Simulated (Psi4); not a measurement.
CaCl₂ (SMILES [Cl][Ca][Cl]), singlet, at a GFN2-xTB geometry (such geometries of metal compounds can be far from the true shape). Base run: HF/6-31G* (Psi4 1.11).

The Psi4 input:
```
memory 2 GB

molecule {
0 1
Ca    0.20833325   -0.77248415   -0.00231624
Cl    1.27221329    0.83465715   -1.36523888
Cl   -1.51731124    0.07414773    1.36796387
}

set {
  basis 6-31g*
}

energy('scf')
print_variables()
```

The base run was repeated with changes; each row names its change, and settings that it needs were set with it.

| change | ΔE vs base (kcal/mol) | <S^2> | SCF cycles | dipole (D) |
|---|---|---|---|---|
| base | 0.000 | 0.000 | 7 | 8.99 |
| charge = -1; multiplicity = 2; reference = restricted open-shell | -21.86 | - | 7 | - |
| charge = 2; multiplicity = 1 | 655.0 | 0.000 | 9 | - |
| charge = 0; multiplicity = 3 | 118.4 | 2.031 | 11 | 0.99 |
| charge = 1; multiplicity = 2 | 233.3 | 0.785 | 12 | - |
| charge = 0; multiplicity = 3; reference = restricted open-shell | 123.2 | - | 9 | 1.03 |
| charge = 0; multiplicity = 5; reference = restricted open-shell | 345.2 | - | 7 | 4.66 |
| charge = -1; multiplicity = 2 | -21.92 | 0.750 | 8 | - |
| charge = 1; multiplicity = 2; reference = restricted open-shell | 238.4 | - | 9 | - |
| charge = 0; multiplicity = 5 | 338.1 | 6.037 | 8 | 4.77 |
| charge = 1; multiplicity = 4; reference = restricted open-shell | 422.7 | - | 7 | - |
| reference = unrestricted | 0.000 | 0.000 | 7 | 8.99 |
| charge = 1; multiplicity = 4 | 415.2 | 3.791 | 8 | - |

Open shells are given as the SCF converged; they aren't shown to be the lowest states, and a large step between rows can be another state.

All states are at the same geometry, so the differences are vertical. Another spin state of an ion may lie lower. Anions depend strongly on diffuse functions, and one that lies above the neutral species isn't bound at this level. A row whose <S^2> is well above S(S+1) is a mixture of spin states.
